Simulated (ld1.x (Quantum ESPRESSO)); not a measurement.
Pseudopotential generation for Am (Z = 95): PAW, LDA (PZ), scalar-relativistic.

Input for ld1.x (Quantum ESPRESSO) 7.5:

```
&input
   title='Am', zed=95., rel=1, dft='PZ', iswitch=3,
   config='[Rn] 5f7 6d1 7s1 7p0',
   nld=4, rlderiv=3.40, eminld=-6.0, emaxld=5.0, deld=0.02
 /
 &inputp
   pseudotype=3, lpaw=.true., tm=.true., lloc=-2, rcloc=2.35,
   nlcc=.true., new_core_ps=.true., rcore=0.95,
   which_augfun='PSQ', rmatch_augfun_nc=.true.,
   file_pseudopw='Am.UPF', file_wfcaegen='ae.wfc', file_wfcncgen='nc.wfc', file_beta='beta', file_chi='chi', file_wfcusgen='us.wfc'
 /
8
6S  1  0   2.00   0.00  2.05  2.75  0.0
7S  2  0   1.00   0.00  2.05  2.75  0.0
6P  2  1   6.00   0.00  2.50  3.15  0.0
7P  3  1   0.00   0.00  2.50  3.15  0.0
6D  3  2   1.00   0.00  2.10  2.70  0.0
6D  3  2   0.00   0.30  2.10  2.70  0.0
5F  4  3   7.00   0.00  0.90  1.00  0.0
5F  4  3   0.00   0.15  0.90  1.00  0.0
 &test
   configts(1)='5f7 6s2 6p6 6d1 7s1 7p0'
 /
```

Command:

```bash
ld1.x < Am.in > Am.out
```

Resulting log (shortened: banner, matrices, multipoles, cross overlaps and the repeated all-electron block are left out):

```
Program LD1 v.7.5
     --------------------------- All-electron run ----------------------------

     Am
     scalar relativistic calculation

     atomic number is 95.00
     dft =PZ   lsd =0 sic =0 latt =0  beta=0.20 tr2=1.0E-14
     Exchange-correlation= PZ
                           (   1   1   0   0   0   0   0)
     mesh =1293 r(mesh) =  99.09937 a.u. xmin = -7.00 dx = 0.01250
     1 Ry =  13.60569312 eV, c = 137.03599908

     n l     nl                  e(Ry)          e(Ha)          e(eV)
     1 0     1S 1( 2.00)     -9229.1236     -4614.5618   -125568.6237
     2 0     2S 1( 2.00)     -1747.0321      -873.5161    -23769.5831
     2 1     2P 1( 6.00)     -1433.4798      -716.7399    -19503.4862
     3 0     3S 1( 2.00)      -445.5326      -222.7663     -6061.7794
     3 1     3P 1( 6.00)      -359.2516      -179.6258     -4887.8667
     4 0     4S 1( 2.00)      -115.5056       -57.7528     -1571.5332
     4 1     4P 1( 6.00)       -87.3790       -43.6895     -1188.8521
     3 2     3D 1(10.00)      -288.3773      -144.1886     -3923.5730
     5 0     5S 1( 2.00)       -25.9427       -12.9713      -352.9682
     5 1     5P 1( 6.00)       -17.0776        -8.5388      -232.3523
     4 2     4D 1(10.00)       -60.4692       -30.2346      -822.7253
     6 0     6S 1( 2.00)        -3.7181        -1.8591       -50.5878
     5 2     5D 1(10.00)        -8.1424        -4.0712      -110.7830
     4 3     4F 1(14.00)       -32.3900       -16.1950      -440.6883
     6 1     6P 1( 6.00)        -1.6595        -0.8298       -22.5788
     5 3     5F 1( 7.00)        -0.1654        -0.0827        -2.2507
     6 2     6D 1( 1.00)        -0.0862        -0.0431        -1.1726
     7 0     7S 1( 1.00)        -0.2902        -0.1451        -3.9487
     7 1     7P 1( 0.00)        -0.0756        -0.0378        -1.0291

     final scf error:  5.5E-15 reached in  35 iterations

     Etot =  -60750.786866 Ry,  -30375.393433 Ha, -826556.563081 eV

     Ekin =   72582.372293 Ry,   36291.186146 Ha,  987533.483552 eV
     Encl = -154879.588784 Ry,  -77439.794392 Ha,-2107244.156005 eV
     Eh   =   22517.928264 Ry,   11258.964132 Ha,  306372.021722 eV
     Exc  =    -971.498639 Ry,    -485.749319 Ha,  -13217.912350 eV

     normalization and overlap integrals

     s(1S/1S) =  1.000000  <r> =   0.0130  <r2> =    0.0002  r(max) =   0.0076
     s(2S/2S) =  1.000000  <r> =   0.0545  <r2> =    0.0035  r(max) =   0.0460
     s(2P/2P) =  1.000000  <r> =   0.0513  <r2> =    0.0032  r(max) =   0.0396
     s(3S/3S) =  1.000000  <r> =   0.1409  <r2> =    0.0227  r(max) =   0.1298
     s(3P/3P) =  1.000000  <r> =   0.1459  <r2> =    0.0247  r(max) =   0.1331
     s(4S/4S) =  1.000000  <r> =   0.3040  <r2> =    0.1043  r(max) =   0.2890
     s(4P/4P) =  1.000000  <r> =   0.3291  <r2> =    0.1229  r(max) =   0.3115
     s(3D/3D) =  1.000000  <r> =   0.1329  <r2> =    0.0206  r(max) =   0.1090
     s(5S/5S) =  1.000000  <r> =   0.6253  <r2> =    0.4370  r(max) =   0.5967
     s(5P/5P) =  1.000000  <r> =   0.7063  <r2> =    0.5599  r(max) =   0.6677
     s(4D/4D) =  1.000000  <r> =   0.3407  <r2> =    0.1335  r(max) =   0.3154
     s(6S/6S) =  1.000000  <r> =   1.3841  <r2> =    2.1431  r(max) =   1.2632
     s(5D/5D) =  1.000000  <r> =   0.8241  <r2> =    0.7715  r(max) =   0.7472
     s(4F/4F) =  1.000000  <r> =   0.3339  <r2> =    0.1301  r(max) =   0.2715
     s(6P/6P) =  1.000000  <r> =   1.7502  <r2> =    3.4646  r(max) =   1.5237
     s(5F/5F) =  1.000000  <r> =   1.3776  <r2> =    2.4830  r(max) =   0.9595
     s(6D/6D) =  1.000000  <r> =   3.8590  <r2> =   18.8306  r(max) =   2.5121
     s(7S/7S) =  1.000000  <r> =   4.0903  <r2> =   19.0486  r(max) =   3.4336
     s(7P/7P) =  1.000000  <r> =   6.4809  <r2> =   48.5593  r(max) =   5.2521

     ------------------------ End of All-electron run ------------------------

     --------------------- Generating PAW atomic setup --------------------

      Generating local potential from pseudized AE potential:
      Matching radius rcloc =   2.3500
      Enforcing V''(0)=0 (lloc=-2)

      Local pseudo, rcloc= 2.331 Estimated cut-off energy=     5.98 Ry

      Computing core charge for nlcc:

       r > 0.96 : true rho core
      Core charge pseudized with two Bessel functions
      Integrated core pseudo-charge :  30.49
      Wfc-us  6S rcutus= 2.776  Estimated cut-off energy=     7.64 Ry
      Wfc-us  7S rcutus= 2.776  Estimated cut-off energy=    15.46 Ry
      Wfc-us  6P rcutus= 3.146  Estimated cut-off energy=     8.86 Ry
      Wfc-us  7P rcutus= 3.146  Estimated cut-off energy=    16.54 Ry
      Wfc-us  6D rcutus= 2.708  Estimated cut-off energy=    15.21 Ry
      Wfc-us  6D rcutus= 2.708  Estimated cut-off energy=    16.12 Ry
      Wfc-us  5F rcutus= 0.996  Estimated cut-off energy=   153.91 Ry
      Wfc-us  5F rcutus= 0.996  Estimated cut-off energy=   154.52 Ry

     Required augmentation: PSQ   radius:    3.150000

     Q pseudized with Bessel functions
     Expected ecutrho=     715.4703 due to l1=  3   l2=  3

     Estimated PAW energy =-1109.384833 Ryd

     ------------------- End of pseudopotential generation -------------------

     Computing logarithmic derivative in   3.41232
     Computing logarithmic derivative in   3.41232
     Computing the partial wave expansion
     R is outside the sphere for l=    0 j= 0.00
     R is outside the sphere for l=    0 j= 0.00
     R is outside the sphere for l=    1 j= 0.00
     R is outside the sphere for l=    1 j= 0.00
     R is outside the sphere for l=    2 j= 0.00
     R is outside the sphere for l=    2 j= 0.00
     R is outside the sphere for l=    3 j= 0.00
     R is outside the sphere for l=    3 j= 0.00

     ---------------------- Testing the pseudopotential ----------------------

     Am
     scalar relativistic calculation

     atomic number is 95.00   valence charge is 17.00
     dft = SLA  PZ   NOGX NOGC   lsd =0 sic =0 latt =0  beta=0.20 tr2=1.0E-14
     mesh =1293 r(mesh) =  99.09937 xmin = -7.00 dx = 0.01250

     n l     nl             e AE (Ry)        e PS (Ry)    De AE-PS (Ry)
     4 3     5F   1( 7.00)       -0.16543       -0.16543       -0.00000
     1 0     6S   1( 2.00)       -3.71813       -3.71813        0.00000
     2 1     6P   1( 6.00)       -1.65951       -1.65951        0.00000
     3 2     6D   1( 1.00)       -0.08618       -0.08619        0.00000
     2 0     7S   1( 1.00)       -0.29022       -0.29022        0.00000
     3 1     7P   1( 0.00)       -0.07564       -0.07564        0.00000

     eps = 2.4E-15  iter =  6

     Etot =  -60750.786866 Ry,  -30375.393433 Ha, -826556.563081 eV
     Etotps = -1109.384832 Ry,    -554.692416 Ha,  -15093.949581 eV

     Ekin =     344.475816 Ry,     172.237908 Ha,    4686.832236 eV
     Encl =    -634.928243 Ry,    -317.464122 Ha,   -8638.638836 eV
     Ehrt =     152.566265 Ry,      76.283132 Ha,    2075.769780 eV
     Ecxc =    -971.498669 Ry,    -485.749335 Ha,  -13217.912760 eV
     (Ecc =     -97.778046 Ry,     -48.889023 Ha,   -1330.338090 eV)

     ---------------------- End of pseudopotential test ----------------------
```

The ghost test of this file was not conclusive. Its overlap operator is not positive definite in a basis up to 400 Ry (lowest eigenvalue s -0.29), so the file is unfit for use: the generalised eigenproblem breaks down once the basis is large enough, and its test numbers describe a broken file.

Generation and configuration tests took about 3.7 s on one core of a shared server CPU.
